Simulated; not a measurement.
Consider the isomerisation: `BC[SiH2]CC` → `CB(C)C[SiH3]`.

Calculated with an electronic-structure code (gas phase, PBE0-D4/def2-TZVP geometries, no zero-point term in ΔE). CBS: MP2 limit from def2 TZ/QZ plus the TZ coupled-cluster correction, frozen cores. Functionals use def2-TZVPP. One conformer a species, not always the lowest.

```
       level  ΔE (eV)
      PBE-D4    -0.74
HF/CBS(def2)    -0.67
```

**Question.** What does CCSD(T)/CBS give? (Estimate.)

**Answer.** The calculation gave: -0.69 eV. The listed levels differ from it by -0.05, 0.02 eV.

Largest T1 diagnostic among the species: 0.010.

CCSD(T)/CBS has its own doubt, a few kJ/mol and more with outer-core shells, so smaller differences from it don't rank the levels.

Wall times of runs on species here: CCSD(T)/def2-TZVPP single point (2 runs), 19 to 21 min each. They ran on 4 threads of Arm Neoverse V1. Shared hosts; development build.
